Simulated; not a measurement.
Reaction (substitution at a C–N bond): `CCNC=O` + `O=C(S)[SeH]` → `O=C[Se]C(=O)S` + `CCN`

Calculated with an electronic-structure code (gas phase, PBE0-D4/def2-TZVP geometries, no zero-point term in ΔE). CBS: MP2 limit from def2 TZ/QZ plus the TZ coupled-cluster correction, frozen cores. DFT in def2-TZVPP. HSE06 is defined as in plane-wave codes. For Se outer-core shells are correlated without core-valence functions, which leaves a few kJ/mol of doubt a bond. Scalar relativity is left out up to krypton. Each species was taken in one conformer, which may not be the lowest.

```tsv
level	ΔE (kJ/mol)
revPBE-D4	59.6
PBE-QIDH	77.7
revPBE	60.0
PBE0	75.3
r2SCANh	73.7
HSE06	74.7
HF/def2-TZVPP	95.4
MP2/CBS(def2)	68.6
```

(1) What does CCSD(T)/CBS give? (An estimate is asked.)

Largest T1 diagnostic among the species: 0.017.

## Answers

(1) The calculation gave: +68.5 kJ/mol. The listed levels differ from it by -8.9, 9.2, -8.5, 6.8, 5.2, 6.2, 26.9, 0.1 kJ/mol.

From r2SCAN to r2SCAN0 (25 % exact exchange), in def2-TZVPP and without D4, ΔE moves by +8.4 kJ/mol. Leaving LDA and LC-ωPBE aside and taking each functional with its dispersion term where it has one, the values, not all of them listed here, spread over 22.9 kJ/mol, from revPBE-D4 to BHLYP-D4. LDA lies +16.2 kJ/mol from PBE without D4. In def2-TZVPP, CCSD(T) changes the Hartree–Fock value by −26.9 kJ/mol (the triples alone add −5.2 kJ/mol) and MP2 changes it by −26.8 kJ/mol.

CCSD(T)/CBS has its own doubt, a few kJ/mol and more with outer-core shells, so smaller differences from it don't rank the levels.

Wall-clock times of runs on species here (6 to 12 atoms): revPBE-D4/def2-TZVPP single point (4 runs), 0.9 to 2.6 s each; PBE0-D4/def2-TZVPP single point (4 runs), 1.2 to 6 s each; PBE0-D4/def2-TZVP relaxation (4 runs), 7.5 s to 1.7 min each; PBE0-D4/def2-TZVP vibrational analysis (4 runs), 47 s to 3.6 min each. They ran on 2 to 4 threads of Arm Neoverse V2 or Intel Xeon Platinum 8259CL (where recorded). Some hosts were shared, and the program was a development build.
